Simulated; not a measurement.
The multiplicity was assumed; other spin states weren't computed.

B3LYP has the VWN-RPA correlation part, as in Gaussian. 

Cu2H14N4O2 (charge +2), start 2 (charge 2, multiplicity 3)

Method: B3LYP-D3(BJ)/def2-TZVP // r2SCAN-D4/def2-SVP.

The highest occupied spin orbital is -14.31 eV. The total energy is -3658.8547 Ha. The cost comes out as about 2.9 core-minutes (a rough figure).

Bond lengths (Å): Cu1–Cu2 2.948, Cu1–O3 1.944, Cu1–O4 1.944, Cu1–N7 2.033, Cu1–N11 2.033, Cu2–O3 1.944, Cu2–O4 1.944, Cu2–N15 2.033, Cu2–N19 2.033, O3–H5 0.970, O4–H6 0.970, N7–H8 1.026, N7–H9 1.026, N7–H10 1.026, N11–H12 1.026, N11–H13 1.026, N11–H14 1.026, N15–H16 1.026, N15–H17 1.026, N15–H18 1.026, N19–H20 1.026, N19–H21 1.026, N19–H22 1.026. Angles (°): Cu2–Cu1–O3 40.7, Cu2–Cu1–O4 40.7, Cu2–Cu1–N7 132.3, Cu2–Cu1–N11 132.3, O3–Cu1–O4 81.4, O3–Cu1–N7 91.6, O3–Cu1–N11 172.5, O4–Cu1–N7 172.5, O4–Cu1–N11 91.6, N7–Cu1–N11 95.5, Cu1–Cu2–O3 40.7, Cu1–Cu2–O4 40.7, Cu1–Cu2–N15 132.3, Cu1–Cu2–N19 132.3, O3–Cu2–O4 81.4, O3–Cu2–N15 91.7, O3–Cu2–N19 172.7, O4–Cu2–N15 172.6, O4–Cu2–N19 91.7, N15–Cu2–N19 95.4, Cu1–O3–Cu2 98.6, Cu1–O3–H5 116.1, Cu2–O3–H5 116.2, Cu1–O4–Cu2 98.6, Cu1–O4–H6 116.1, Cu2–O4–H6 116.2, Cu1–N7–H8 115.0, Cu1–N7–H9 107.6, Cu1–N7–H10 115.7, H8–N7–H9 106.1, H8–N7–H10 105.7, H9–N7–H10 106.0, Cu1–N11–H12 115.0, Cu1–N11–H13 107.5, Cu1–N11–H14 115.7, H12–N11–H13 106.1, H12–N11–H14 105.7, H13–N11–H14 106.0, Cu2–N15–H16 115.0, Cu2–N15–H17 115.7, Cu2–N15–H18 107.6, H16–N15–H17 105.7, H16–N15–H18 106.1, H17–N15–H18 106.0, Cu2–N19–H20 115.0, Cu2–N19–H21 115.7, Cu2–N19–H22 107.5, H20–N19–H21 105.7, H20–N19–H22 106.1, H21–N19–H22 106.0.
Charge +2, spin multiplicity 3.
